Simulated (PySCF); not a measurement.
Spectrum to structure. Theory: TDDFT B3LYP/def2-SVPD, vertical, gas phase, core orbitals frozen in the response in PySCF. Geometries: PBE0-D3(BJ)/def2-SVP, one conformer each.

```json
{"state": "S1", "E (eV)": "4.88", "λ (nm)": "254.1", "f": "0.023"}
{"state": "S2", "E (eV)": "4.98", "λ (nm)": "249.0", "f": "0.280"}
{"state": "S3", "E (eV)": "5.74", "λ (nm)": "216.1", "f": "0.125"}
{"state": "S4", "E (eV)": "6.05", "λ (nm)": "204.8", "f": "0.0039"}
{"state": "S5", "E (eV)": "6.07", "λ (nm)": "204.3", "f": "0.0095"}
{"state": "S6", "E (eV)": "6.41", "λ (nm)": "193.4", "f": "0.270"}
{"state": "S7", "E (eV)": "6.60", "λ (nm)": "187.8", "f": "0.0073"}
{"state": "S8", "E (eV)": "6.70", "λ (nm)": "185.2", "f": "0.041"}
{"state": "S9", "E (eV)": "6.73", "λ (nm)": "184.2", "f": "0.012"}
{"state": "S10", "E (eV)": "6.80", "λ (nm)": "182.3", "f": "0.0064"}
```

Orbital energies (eV): HOMO-3 -9.27, HOMO-2 -7.92, HOMO-1 -7.10, HOMO -6.37, LUMO -1.12, LUMO+1 -0.46, LUMO+2 0.49.

Question: Which candidate is it? All have the formula C9H10.
A. `C1=CC=C2CCCC2=C1`
B. `CC#C[C@@]12[C@H]3C[C@@H]1[C@@H]2C3`
C. `C=C(C)c1ccccc1`
D. `C=C/C=C/C(=C)C#CC`
E. `C#C/C=C\C(C=C)=C/C`

Answer: C. Its S1 lies at 4.88 eV; the nearest of the others has S1 at 5.16 eV. S1 is HOMO→LUMO+1 (52%), HOMO-1→LUMO (38%), HOMO→LUMO (9%). Löwdin shares by element: HOMO carbon 64% or more (atoms not listed hold the other 36%); LUMO carbon 58% or more (atoms not listed hold the other 42%). At the same level the other candidates give, for their lowest levels:
- `CC#C[C@@]12[C@H]3C[C@@H]1[C@@H]2C3`: 5.39 eV (f 0.002); 5.71 eV (f 0.002); 5.87 eV (f 0.029); 6.12 eV (f 0.000); 6.23 eV (f 0.005); HOMO -6.08, LUMO 0.46 eV
- `C=C/C=C/C(=C)C#CC`: 4.45 eV (f 0.628); 4.65 eV (f 0.159); 4.67 eV (f 0.000); 5.37 eV (f 0.194); 5.70 eV (f 0.000); T1 2.42 eV; HOMO -6.00, LUMO -1.72 eV
- `c1ccc2c(c1)CCC2`: 5.16 eV (f 0.023); 5.82 eV (f 0.006); 6.23 eV (f 0.013); 6.58 eV (f 0.076); 6.60 eV (f 0.301); T1 4.06 eV; HOMO -6.51, LUMO -0.43 eV
- `C#C/C=C\C(C=C)=C/C`: 4.19 eV (f 0.304); 4.61 eV (f 0.195); 4.77 eV (f 0.036); 5.05 eV (f 0.056); 5.52 eV (f 0.012); HOMO -6.02, LUMO -1.71 eV

Conformer computed: `[CH2:1]=[C:2]([CH3:3])[c:4]1[cH:5][cH:6][cH:7][cH:8][cH:9]1`: C1–C2–C4–C5 -154°.
Triplets come from the Tamm–Dancoff approximation.

Cost: 5 timed runs behind this (TDDFT B3LYP/def2-SVPD; inputs of 19 atoms) needed 1.9 to 7.5 min of wall time each (median 2.7 min), on one thread of Arm Neoverse N1 (where recorded). Some hosts were shared with other jobs, which can slow a run.
